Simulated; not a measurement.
Polarisability of neutral nobelium, [Rn] 5f14 7s2, at imaginary frequency. Method: scalar-relativistic Kohn-Sham, PBE, spin-unpolarised, spherical densities, finite nucleus; Fermi nuclear charge, rms radius 5.9 fm (estimated from 0.836 A^(1/3) + 0.57 fm); computed with a radial shooting solver on a logarithmic mesh with Libxc functionals. Response by self-consistent Sternheimer equations with the Hartree and adiabatic LDA kernel, the relativistic mass of each level held fixed and spin-orbit coupling left out.

| w (hartree) | alpha1(iw) (bohr^3) | alpha2(iw) (bohr^5) |
|---|---|---|
| 0.00266 | 109.2 | 2150 |
| 0.0143 | 108.2 | 2132 |
| 0.0360 | 102.9 | 2041 |
| 0.0697 | 89.32 | 1793 |
| 0.118 | 67.85 | 1377 |
| 0.186 | 45.74 | 919.7 |
| 0.280 | 28.93 | 554.2 |
| 0.413 | 18.12 | 314.4 |
| 0.605 | 11.59 | 171.8 |
| 0.892 | 7.546 | 90.90 |
| 1.35 | 4.831 | 46.09 |
| 2.12 | 2.870 | 21.69 |
| 3.59 | 1.470 | 8.859 |
| 6.94 | 0.5689 | 2.766 |
| 17.5 | 0.1264 | 0.4963 |

Static values: alpha1 = 109.2 bohr^3 (16.18 angstrom^3; uncoupled 187.0), alpha2 = 2151 bohr^5, alpha3 = 47700 bohr^7. C6 = 1471, C8 = 142900, triple-dipole C9 = 112800 atomic units. One-pole (London) frequency 4 C6 / (3 alpha1^2) = 0.164 hartree, against 0.151 for minus the highest occupied eigenvalue. Recommended static value: 110 bohr^3 (Schwerdtfeger and Nagle, 2023 table).

The run behind this took 1.4 s on one thread (processor not recorded).
